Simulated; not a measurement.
Results at the PBE0-D4/def2-TZVP geometry: HOMO–LUMO gap (ωB97M-V/def2-TZVPP) 12.57 eV; HOMO–LUMO gap (B3LYP/def2-TZVPP) 8.23 eV; size of the dipole moment (PBE/def2-TZVPP) 2.92 D.

Each molecule was computed in one conformer, which needn't be the lowest.

**Question.** Which molecule gave them?
A. `N[Si@H](F)S[Si@@H](N)O`
B. `CO[Si@H](O)C[Si@@H](Cl)OC`
C. `CO[SiH](F)O[SiH2]Cl`
D. `F[SiH](F)[SiH](Cl)Cl`

**Answer.** B. The others give `CO[SiH](F)O[SiH2]Cl`: 13.24, 8.68, 1.66; `N[Si@H](F)S[Si@@H](N)O`: 11.80, 7.53, 2.35; `F[SiH](F)[SiH](Cl)Cl`: 11.32, 7.08, 0.32.

B3LYP here is the variant with VWN-RPA as its local correlation; programs differ in this.

Wall-clock time of a run on species here: PBE0-D4/def2-TZVP vibrational analysis, 1.7 min. It ran on 4 threads of Intel Xeon Platinum 8488C. Shared host; development build.
